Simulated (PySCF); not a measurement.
**C₆ coefficients of unlike pairs at TPSSh**

Calculated with PySCF 2.14 from the dipole response of each species, C₆(A,B) = (3/π) ∫ α_A(iu) α_B(iu) du, in atomic units, from isotropic polarisabilities. For ions this is the dispersion term alone; charge-induced terms of lower order in 1/R come first.

```csv
species,configuration,basis,relativity,α (bohr³),C₆ (like pair)
O⁺,[He] 2s2 2p3 (4S),"x2c-TZVPPall with one added diffuse shell each of s, p, d type (6s4p3d1f)",spin-free X2C,2.664,5.235
At³⁺,[Xe] 4f14 5d10 6s2 6p2 (3P),"aug-cc-pVQZ-PP with one added diffuse shell each of s, p, d, f, g type with ECP60MDF (8s8p6d4f3g)",core potential,11.30,76.73
Sn,[Kr] 4d10 5s2 5p2 (3P),"x2c-QZVPPall with one added diffuse shell each of s, p, d, f type (14s10p8d5f1g)",spin-free X2C,59.03,655.2
I³⁺,[Kr] 4d10 5s2 5p2 (3P),"aug-cc-pwCVTZ-DK3 with one added diffuse shell each of s, p, d, f type (11s10p8d5f1g)",spin-free X2C,10.22,58.74
```

Task: Estimate C₆ for I³⁺ with O⁺.

Result: The integral gives 17.40. The combination rule 2 C_A C_B / (C_A α_B/α_A + C_B α_A/α_B) gives 17.37 and the geometric mean 17.54.

No spin-orbit coupling is included, so At³⁺, close to jj coupling, stand for model states.

The other pairs:

```tsv
pair	C₆
I³⁺, At³⁺	67.08
I³⁺, Sn	176.6
Sn, O⁺	49.74
Sn, At³⁺	199.3
At³⁺, O⁺	19.95
```
